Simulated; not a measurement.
Molecule: C₃H₁₂GeN (charge +1, singlet). It need not be the lowest isomer of its formula. 
Coordinates optimised at B3LYP-D3(BJ)/def2-TZVP:
```xyz
17

C      1.4780    -0.2332     1.2964
Ge    -0.0411    -0.1301     0.0896
C     -1.7214     0.4737     0.8556
C     -0.1535    -1.4972    -1.2863
N      0.4808     1.5221    -1.0486
H      1.5618     0.6680     1.9031
H      2.4063    -0.3946     0.7493
H      1.3294    -1.0802     1.9677
H     -2.4572     0.6808     0.0791
H     -1.5780     1.3612     1.4712
H     -2.1158    -0.3195     1.4924
H     -0.9190    -1.2539    -2.0225
H     -0.4268    -2.4417    -0.8137
H      0.8052    -1.6342    -1.7856
H     -0.2219     1.7255    -1.7586
H      1.3670     1.3800    -1.5318
H      0.5804     2.3577    -0.4732
```
Charge +1, spin multiplicity 1.

Total electronic energies in hartree. Correlated levels leave the core frozen unless marked. Spin-orbit coupling is left out. The frozen core is the preceding noble-gas configuration, with the filled d and f shells of earlier blocks. No relativistic terms. CBS(X,Y): correlation extrapolated as X^-3; Hartree-Fock from the larger set.

```
level                                program  energy (Eh)
----------------------------  --------------  -----------
PBE-D4/def2-TZVPD            unnamed + dftd4  -2252.62969
PBE0-D4/def2-TZVPD           unnamed + dftd4  -2252.71668
CAM-B3LYP/def2-TZVPD                 unnamed  -2253.20257
LC-wPBE-D3(BJ)/def2-TZVPD    unnamed + dftd3  -2252.82719
MP2/cc-pVDZ                          unnamed  -2250.93049
MP2/cc-pVTZ                          unnamed  -2251.22519
MP2/cc-pVQZ                          unnamed  -2251.29517
CCSD/6-31G                           unnamed  -2250.34876
CCSD(T)/CBS(cc-pVTZ,cc-pVQZ)         unnamed   -2251.4187
```

Totals of different functionals don't rank their quality; only differences between species are comparable.
